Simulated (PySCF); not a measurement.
Geometry:
```csv
atom,x (Å),y (Å),z (Å)
Sn1,-0.006,-0.006,0.355
H2,0.006,-0.038,2.085
C3,2.031,0.235,-0.349
C4,2.972,-0.871,0.111
H5,2.382,1.221,-0.004
H6,1.989,0.286,-1.449
H7,3.997,-0.722,-0.265
H8,3.035,-0.922,1.210
H9,2.642,-1.863,-0.240
C10,-1.227,1.658,-0.308
C11,-0.735,3.014,0.181
H12,-2.257,1.466,0.033
H13,-1.253,1.620,-1.410
H14,-1.379,3.837,-0.174
H15,-0.717,3.070,1.281
H16,0.286,3.232,-0.170
C17,-0.837,-1.874,-0.365
C18,-2.244,-2.154,0.146
H19,-0.142,-2.679,-0.072
H20,-0.817,-1.834,-1.467
H21,-2.637,-3.112,-0.233
H22,-2.277,-2.204,1.246
H23,-2.955,-1.370,-0.162
```

PySCF calculation with PBE0/pcSseg-1 (def2-TZVP on Sn) with gauge-including orbitals and coordinates at the PBE0-D3(BJ)/def2-SVP level; no solvent, scalar relativity only through the core potential, a single conformation, averaged over atoms made equivalent by symmetry, fast rotation or ring inversion.

Chemical shifts δ = σref − σ; ¹³C, ¹H vs TMS, all at this level.

| atoms | nucleus | count | δ (ppm) |
| --- | --- | --- | --- |
| C3/C10/C17 | ¹³C | 3 | 4.3 |
| H5/H6/H12/H13/H19/H20 | ¹H | 6 | 0.72 |
| C4/C11/C18 | ¹³C | 3 | ? |
| H2 | ¹H | 1 | ? |
| H7/H8/H9/H14/H15/H16/H21/H22/H23 | ¹H | 9 | 1.21 |

**Question.** Complete the table.

**Answer.** 
- C4/C11/C18: 12.7 ppm, carbon bonded to C, 3 H
- H2: 4.38 ppm, hydrogen on a Sn bonded to 3 C

Sn is described by an effective core potential, so it has no shielding of its own here; spin–orbit effects on the atoms bonded to it, which can be large, are absent, and the values of these neighbours are rough. Shifts are as computed, not scaled to solution data. Of 1211 compounds with measured shifts, 218 miss one by over three times the rms of a fit or turn the order of signals round; such compounds aren't used in these exercises.

The PBE0/pcSseg-1 Sn:def2-TZVP NMR shielding run behind this (23 atoms in its input) took 61 s of wall time on one thread of Arm Neoverse V1, with a peak memory of 1.4 GiB. The host was shared, so the time is rough.
